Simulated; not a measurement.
# A barrier at the coupled-cluster level

Start structure (C2H9NSi, singlet), relaxed at PBE0-D4/def2-TZVP:

| atom | x (Å) | y (Å) | z (Å) |
| --- | --- | --- | --- |
| Si1 | -0.1920 | 0.3878 | 0.7122 |
| C2 | -0.0290 | 2.1687 | 0.1829 |
| N3 | 0.2297 | -0.6298 | -0.6085 |
| C4 | 0.0354 | -2.0635 | -0.5939 |
| H5 | 1.0019 | -0.3400 | -1.1881 |
| H6 | 0.6392 | 0.1798 | 1.9420 |
| H7 | -1.5917 | 0.0442 | 1.0923 |
| H8 | -0.6793 | 2.3867 | -0.6667 |
| H9 | -0.2995 | 2.8363 | 1.0046 |
| H10 | 1.0004 | 2.4004 | -0.1035 |
| H11 | -0.0667 | -2.4551 | -1.6103 |
| H12 | -0.8925 | -2.2986 | -0.0659 |
| H13 | 0.8440 | -2.6168 | -0.0974 |

The step: C₂H₉NSi (CN[SiH2]C) → CH₅NSi ([CH3][N][SiH2]) + CH₄; bonds formed: C2–H5; bonds broken: Si1–C2, N3–H5. Program: an electronic-structure code. Basis: def2-TZVPP and def2-QZVPP. Cores are frozen in the correlated methods. Extrapolation: Hartree–Fock as exp(−7.88 √X), correlation as X^−2.97. Energies below are by CCSD(T) at an estimated basis limit (MP2 extrapolated from triple and quadruple zeta, plus CCSD(T) − MP2 in triple zeta).

(1) What are the electronic barrier and the energy of the step, from the start structure to the end structure? (An estimate is asked for; the value comes from the calculation.)

The T1 diagnostic stays at or below 0.015. The restricted Hartree–Fock reference is unstable towards an unrestricted one at one or more of these structures.

## Answers

(1) The calculation gives: Barrier 84.54 kcal/mol; step energy 49.61 kcal/mol (uphill); reverse barrier, their difference, 34.93 kcal/mol. Barrier and step energy count from the start structure, the reverse barrier from the end structure.

The saddle point: One imaginary mode of 1192i cm⁻¹.
| pair | start (Å) | saddle (Å) | end (Å) |
| --- | --- | --- | --- |
| C2–H5 | 3.04 | 1.28 | 1.09 |
| Si1–C2 | 1.86 | 2.11 | 3.51 |
| N3–H5 | 1.01 | 1.53 | 3.42 |

Zero-point energy (harmonic, PBE0-D4): ZPE is 67.75 kcal/mol at the start and 63.45 kcal/mol at the saddle, so the barrier goes from 84.54 to 80.24 kcal/mol.

Labels in which every atom is bracketed show which atoms are joined, not bond orders.

For scale, one of the runs: CCSD(T)/def2-TZVPP, 261 basis functions, launched by `dft run in.yaml --threads 4 --pin off --events-out ev --progress --plain --max-ram 9574MiB`. Time: 3.8 min of wall clock on 4 CPU threads of an AMD EPYC; the host was shared. Peak host memory: 6.1 GiB.
